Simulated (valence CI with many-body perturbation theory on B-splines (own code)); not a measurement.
Results of a calculation; reference values are marked as such.
## Cf⁸⁴⁺: what the settings do

Method: valence CI with perturbative core correlation (CI+MBPT): four valence electrons over a frozen Dirac-Fock core [Ne], radial functions for each j: 6 s, 6 p, 5 d, 3 f, 1 g, with the one-electron correlation potential Σ1 (screened to all orders), the two-electron term Σ2, the three-electron term Σ3, Breit, model QED; selected single and double excitations, second order for the rest, scaled by the run's own slope (own B-spline code, finite nucleus).

No measured spectrum was set against this ion. As an estimate, large intervals hold to a few tenths of a per cent, small ones and those within an open d or f shell to about a per cent.

The reference run has the lowest level (3s^2 3p1/2^2) J=0 and an ionisation energy of 13450.1 eV. Its largest variational space holds 9981 state functions.

Levels are named by their leading jj configuration (3d3/2^4 stands for four electrons in 3d with j = 3/2), which in mixed levels can hold well under half, so a name can repeat and another be missing.

Changed runs:
A. logarithmic knot step 0.27 → 0.2
B. factor on the speed of light 1 → 100; QED terms on → off; scale of Σ1 1 → 0; scale of Σ2 1 → 0; three-electron term on → off
C. Breit term on → off; QED terms on → off
D. scale of Σ2 1 → 3 (bad on purpose)

Excitation energies of the reference run in cm⁻¹, and shifts in cm⁻¹:

| Level | Reference | A | B | C | D |
| --- | --- | --- | --- | --- | --- |
| (3s^2 3p1/2 3p3/2) J=1 | 11534500 | -5.6 | -11534244 | +130184 | +5029 |
| (3s^2 3p1/2 3p3/2) J=2 | 11631800 | -5.6 |  | +140558 | +4486 |
| (3s 3p1/2^2 3p3/2) J=2 | 13742900 | +21 |  | +140716 | +2779 |
| (3s 3p1/2^2 3p3/2) J=1 | 13999000 | +15 |  | +140536 | -548 |
| (3s^2 3p1/2 3d3/2) J=2 | 14071300 | -0.5 |  | +175314 | +243 |
| (3s^2 3p1/2 3d3/2) J=1 | 14674700 | +5.8 |  | +156288 | -13628 |
| (3s 3p1/2^2 3d3/2) J=1 | 16336500 | +26 |  | +162672 | -3228 |
| (3s 3p1/2^2 3d3/2) J=2 | 16428000 | +26 |  | +170840 | -3812 |
| (3s^2 3p1/2 3d5/2) J=2 | 16697900 | +0.1 |  | +206715 | -4800 |
| (3s^2 3p1/2 3d5/2) J=3 | 16727100 | -0.1 |  | +223368 | -3075 |
| (3s 3p1/2^2 3d5/2) J=3 | 18911200 | +27 |  | +219269 | -7009 |
| (3s 3p1/2^2 3d5/2) J=2 | 19080900 | +27 |  | +211961 | -7424 |
| Ionisation energy (eV) | 13450.1 | +0.0001 | -1807.0 | +32.8 | +0.8 |

A blank means that the level has no clear partner in that run.

Time and hardware: 5 timed runs behind this needed 9 to 10 s of wall time each (median 9.3 s), on one thread of Intel Xeon 6975P-C (Granite Rapids). The hosts were shared, so the times are rough.
